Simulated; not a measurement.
Valence configurations of the protactinium ion Pa+ (all share [Rn]). Method: scalar-relativistic Kohn-Sham, PBE, spin-polarised, spherical densities, finite nucleus; open shells are filled with parallel spins first (spin-orbit coupling, left out, can overturn this in heavy ions); Fermi nuclear charge, rms radius 5.6995 fm; computed with a radial shooting solver on a logarithmic mesh with Libxc functionals. Energies are relative to 5f2 7s2; eigenvalues in eV for spin up.

| valence | E (eV) | moment (Bohr magnetons) | e(5f) | e(6d) | e(7p) | e(7s) |
|---|---|---|---|---|---|---|
| 5f2 7s2 | 0.000 | 2 | -9.980 | - | - | -9.831 |
| 5f2.5 7s1.5 | 0.074 | 3 | -8.036 | - | - | -9.400 |
| 5f2 6d1 7s1 | 0.338 | 4 | -8.782 | -8.374 | - | -9.621 |
| 5f1.5 6d1.5 7s1 | 0.772 | 4 | -10.150 | -8.908 | - | -9.934 |
| 5f2 6d2 | 1.640 | 4 | -7.604 | -7.595 | - | - |
| 5f1 6d1 7s2 | 2.082 | 2 | -12.985 | -10.037 | - | -10.525 |
| 5f2 7s1 7p1 | 3.373 | 4 | -11.235 | - | -6.749 | -10.974 |
| 6d2 7s2 | 6.059 | 2 | - | -11.229 | - | -11.130 |
| 5f0.5 7s2 7p1.5 | 11.093 | 2 | -18.637 | - | -7.953 | -12.888 |
| 7s2 7p2 | 17.068 | 2 | - | - | -8.579 | -13.822 |

NIST lists [Rn] 5f2 7s2 as the ground configuration; this level of theory agrees among the configurations tried. The energies are those of spherical high-spin densities, not of single terms.

Run times: 10 timed runs behind this took 0.31 to 0.34 s of wall time each (median 0.34 s), on one thread (processor not recorded).
